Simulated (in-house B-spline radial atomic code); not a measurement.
Spin-orbit splittings of orbital energies (j = l + 1/2 less j = l - 1/2) and ratios of mean radii (lower j over upper j) along the 23-electron series, configuration [Ar] 3d5. Computed with a radial B-spline atomic code at the basis-set limit: Dirac-Hartree-Fock, average of the configuration, finite nuclei.

```csv
ion,Z,splitting of 3p (eV),radius ratio of 3p,splitting of 3d (eV),radius ratio of 3d,splitting of 2p (eV),radius ratio of 2p
Es76+,99,1448.07,0.87161,289.08,0.95806,5614.58,0.78464
Fm77+,100,1528.07,0.8682,302.8,0.95713,5914.88,0.77916
Md78+,101,1612.16,0.86471,317.02,0.9562,6230.21,0.77356
No79+,102,?,?,?,?,?,?
Lr80+,103,?,?,?,?,?,?
Rf81+,104,1890.94,0.8537,362.77,0.95333,7274.13,0.75602
Db82+,105,1993.55,0.84985,379.1,0.95234,7657.87,0.74991
```

Task: Fill in the row of No79+.

Result: splitting of 3p (eV): 1700.52; radius ratio of 3p: 0.86113; splitting of 3d (eV): 331.75; radius ratio of 3d: 0.95525; splitting of 2p (eV): 6561.32; radius ratio of 2p: 0.76784.

Task: Fill in the row of Lr80+.

Result: splitting of 3p (eV): 1793.33; radius ratio of 3p: 0.85746; splitting of 3d (eV): 346.99; radius ratio of 3d: 0.95429; splitting of 2p (eV): 6908.89; radius ratio of 2p: 0.762.

Task: With what power of Z does the column «splitting of 3p (eV)» change over this range?

Result: A fit of the logarithm of its size against log Z from Z = 99 to 105 has slope 5.43. An unscreened hydrogenic electron would give 4 at low Z; screening makes the apparent power larger near the neutral end, and relativity raises it again at high Z.

Timing: 7 timed runs behind this needed 0.38 to 0.91 s of wall time each (median 0.57 s), on one thread (processor not recorded).
